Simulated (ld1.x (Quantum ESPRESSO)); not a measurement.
silver (Ag) TM: all-electron and pseudo phase curves

Ag (Z = 47), norm-conserving Troullier–Martins (Kleinman–Bylander form), made with ld1.x (Quantum ESPRESSO) 7.5 (PBEsol, fully relativistic). Core [Kr], reference 4d10 5s1 5p0. Waves: 5p (bound, empty): rc 3.90 bohr; 4d (bound): rc 1.50 bohr; 4f channel at 0.1 Ry: rc 3.05 bohr; 5s (bound): rc 2.20 bohr. Local part: the s channel. Core correction: Bessel-smoothed model core inside 0.90 bohr.

Open shells are filled in proportion to 2j + 1 (rel_dist='average').

The phase is arctan(r·u′/u) with u = r·R(r), unwrapped; energies in Ry, scanned from -3 to 5 Ry. A pole is an energy at which the radial function vanishes at the test radius. The pseudo phase is shifted by a multiple of π to meet the all-electron one at the reference energy, and phase errors are pseudo minus all-electron; the curves can meet again beyond the range given. Levels narrower than the energy grid can be missing from the lists of poles.

```csv
channel,radius (bohr),reference energy (Ry),"poles, all-electron","poles, pseudo",unbroken range about the reference energy with phases within 0.05 rad,phase error 1 Ry above the reference energy (rad)
s,4.24,-0.32,"-0.08, 2.57","-0.08, 2.45",below 0.9,-0.012
p1/2,4.24,-0.06,"0.46, 3.22","0.46, 3.07",below 1.3,-0.012
p3/2,4.24,-0.05,"0.52, 3.32","0.51, 3.08",below 1.3,-0.013
d3/2,4.24,-0.57,"-0.56, 1.54, 4.64","-0.56, 1.65",below 0.4,+0.059
d5/2,4.24,-0.53,"-0.52, 1.55, 4.67","-0.52, 1.66",below 0.4,+0.072
f5/2,4.24,0.10,"1.82, 3.81","1.85, 4.42",below 2.3,+0.007
f7/2,4.24,0.10,"1.82, 3.82","1.85, 4.42",below 2.3,+0.007
```

Phases in the d5/2 channel:

| E (Ry) | all-electron | pseudo |
| --- | --- | --- |
| -3.00 | 1.437 | 1.437 |
| -2.52 | 1.426 | 1.426 |
| -2.04 | 1.410 | 1.410 |
| -1.56 | 1.389 | 1.389 |
| -1.08 | 1.354 | 1.354 |
| -0.60 | 1.203 | 1.204 |
| -0.12 | -1.918 | -1.915 |
| 0.36 | -2.388 | -2.354 |
| 0.84 | -4.277 | -4.218 |
| 1.32 | -4.643 | -4.617 |
| 1.80 | -4.770 | -4.741 |
| 2.28 | -4.901 | -4.839 |
| 2.76 | -5.381 | -5.018 |
| 3.24 | -7.446 | -6.282 |
| 3.72 | -7.721 | -7.569 |
| 4.20 | -7.805 | -7.736 |
| 4.68 | -7.855 | -7.803 |

The calculation behind this took 2.7 s on one thread (processor not recorded).
